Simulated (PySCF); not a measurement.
Ligand exchange on a metal centre used in film growth or etching (Zn OH-N(CH3)2). Gas-phase values, no solvent. One relaxed conformer stands for each flexible species; it need not be the lowest.

The charge on the central atom (meta-Löwdin) from two functionals at the same geometries (BP86-D3(BJ)/def2-SVP), both in PySCF: PBE-D3(BJ)/def2-TZVP and B3LYP-D3(BJ)/def2-TZVP. B3LYP has the VWN-RPA correlation part, as in Gaussian. 

```tsv
species	B3LYP-D3(BJ)/def2-TZVP (e)
0 of 2 OH replaced by N(CH3)2	1.28
1 of 2 OH replaced by N(CH3)2 ([Zn(OH)(N(CH3)2)])	1.19
2 of 2 OH replaced by N(CH3)2 ([Zn(N(CH3)2)2])	1.12
```

Question: What does PBE-D3(BJ)/def2-TZVP give for each?

Answer: 
- 0 of 2 OH replaced by N(CH3)2: 1.23
- 1 of 2 OH replaced by N(CH3)2 ([Zn(OH)(N(CH3)2)]): 1.14
- 2 of 2 OH replaced by N(CH3)2 ([Zn(N(CH3)2)2]): 1.08
Over these rows, drawn at random from the members with no instability flagged (it was tested for open shells, ions and some series alone), PBE minus B3LYP-D3(BJ): mean -0.05 e, from -0.06 e to -0.05 e.
